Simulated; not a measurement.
Reactions of CH5NZn (`[CH3][Zn][NH2]`).

Calculated with an electronic-structure code (gas phase, PBE0-D4/def2-TZVP geometries, no zero-point term in ΔE). CCSD(T)/CBS is the MP2 limit (def2-TZVPP, def2-QZVPP) plus CCSD(T) − MP2 in def2-TZVPP, frozen cores. This one scheme is used for every species, atoms too. DFT in def2-TZVPP. No spin–orbit coupling; open shells (•) take unrestricted orbitals. Spin–orbit coupling would lower the free atoms: a little for C. Scalar relativity is left out up to krypton. Each species was taken in one conformer, which may not be the lowest.

```csv
reaction,B2PLYP (kJ/mol),HF/CBS(def2) (kJ/mol)
`[CH3][Zn][NH2]` + `C[Si](C)(C)O` → `[CH3][Zn][O][Si](C)(C)C` + NH₃,-55,-65
`[CH3][Zn][NH2]` + `O[SiH3]` → `[NH2][Zn][O][SiH3]` + CH₄,-84,-104
`[CH3][Zn][NH2]` + H₂ → `[NH2][ZnH]` + CH₄,-44,-68
`[CH3][Zn][NH2]` → C• + 5 H• + N• + Zn (atom),2467,1751
`[CH3][Zn][NH2]` + CH₃SH → `C[S][Zn][NH2]` + CH₄,-101,-115
`[CH3][Zn][NH2]` + H–F → `[CH3][Zn][F]` + NH₃,-75,-93
`[CH3][Zn][NH2]` + `N=CO` → `[CH3][Zn][O]C=N` + NH₃,-31,-42
`[CH3][Zn][NH2]` + CH₃OH → `C[O][Zn][NH2]` + CH₄,-51,-61
```

Q: Give the CCSD(T)/CBS values in the same order. (An estimate is asked.)

A: the program gave: -58, -83, -37, 2495, -103, -70, -32, -48 kJ/mol.

Largest T1 diagnostic: 0.017, for Zn (atom).

Wall times of runs on species here: PBE0-D4/def2-TZVP vibrational analysis (16 runs), 0.15 s to 2.9 min each. They ran on 2 to 4 threads of various AMD EPYC, Arm Neoverse and Intel Xeon processors (where recorded), plus one NVIDIA H100 GPU for one of the runs. Some shared hosts and GPUs; development build.
